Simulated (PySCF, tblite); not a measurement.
Isomers of C7H10O. Computed values, GFN2-xTB/tblite, gas phase, harmonic and unscaled. This tight-binding method is rough: wavenumbers can miss measured ones by several per cent, in bad cases by 10 to 20. One conformer each.

Electronic energies: PBE0/pcSseg-1 single points on the GFN2-xTB geometries (PySCF, gas phase).

```json
{"SMILES": "CO[C@@H]1C=C[C@H]2C[C@H]21", "electronic energy, lowest = 0 (kJ/mol)": "132.0"}
{"SMILES": "CCCc1ccco1", "electronic energy, lowest = 0 (kJ/mol)": "0.0"}
{"SMILES": "C=C(CC1=CC1)OC", "electronic energy, lowest = 0 (kJ/mol)": "289.6"}
{"SMILES": "C[C@@H](O)C1C=CC=C1", "electronic energy, lowest = 0 (kJ/mol)": "63.8"}
{"SMILES": "O=C(C1CC1)C1CC1", "electronic energy, lowest = 0 (kJ/mol)": "80.7"}
{"SMILES": "COCC1=CCC=C1", "electronic energy, lowest = 0 (kJ/mol)": "96.2"}
```

How do GFN2-xTB zero-point energies change the relative energies?

| SMILES | ZPE (kJ/mol) | of it from modes above 1550 cm⁻¹ | electronic (kJ/mol) | with ZPE, lowest = 0 (kJ/mol) | lowest mode (cm⁻¹) | rings |
| --- | --- | --- | --- | --- | --- | --- |
| CCCc1ccco1 | 399.9 | 192.4 | 0.0 | 0.0 | 31 | 1 |
| C[C@@H](O)C1C=CC=C1 | 394.4 | 204.6 | 63.8 | 58.4 | 70 | 1 |
| O=C(C1CC1)C1CC1 | 396.8 | 195.2 | 80.7 | 77.6 | 41 | 2 |
| COCC1=CCC=C1 | 392.6 | 198.7 | 96.2 | 88.9 | 32 | 1 |
| CO[C@@H]1C=C[C@H]2C[C@H]21 | 396.4 | 190.7 | 132.0 | 128.5 | 97 | 2 |
| C=C(CC1=CC1)OC | 386.7 | 203.3 | 289.6 | 276.5 | 23 | 1 |

The zero-point energies span 13.2 kJ/mol, from `C=C(CC1=CC1)OC` to `CCCc1ccco1`. The order is unchanged.

And how do the electronic energies of GFN2-xTB itself compare?

`CCCc1ccco1` 0.0; `C[C@@H](O)C1C=CC=C1` 101.3; `O=C(C1CC1)C1CC1` 125.3; `COCC1=CCC=C1` 111.0; `CO[C@@H]1C=C[C@H]2C[C@H]21` 122.3; `C=C(CC1=CC1)OC` 311.2 kJ/mol, lowest = 0. Against the energies above, taken from the same isomer `CCCc1ccco1`, the largest difference is 44.6 kJ/mol.

What do entropy and thermal enthalpy add at 298.15 K and 1 bar (rigid rotor, harmonic oscillator, one conformer each)?

```
                    SMILES  point group  symmetry number  S (J/(mol K))  H − H(0) (kJ/mol)  ZPE + H − H(0) − TS (kJ/mol)
                CCCc1ccco1           C1                1          374.1              23.46                         311.8
       C[C@@H](O)C1C=CC=C1           C1                1          364.9              23.65                         309.3
              COCC1=CCC=C1           C1                1          377.2              24.13                         304.2
CO[C@@H]1C=C[C@H]2C[C@H]21           C1                1          354.4              22.13                         312.9
```

Not tabulated: `O=C(C1CC1)C1CC1` (point group not settled); `C=C(CC1=CC1)OC` (lowest mode only 23 cm⁻¹).

Wall times with 18 atoms in the input, where recorded: PBE0/pcSseg-1 NMR shielding in PySCF (6 runs), 25 to 69 s each. They ran on one thread of various Arm Neoverse and Intel Xeon processors (where recorded). Each time covers all that its run computed. Some hosts were shared, so the times are rough.
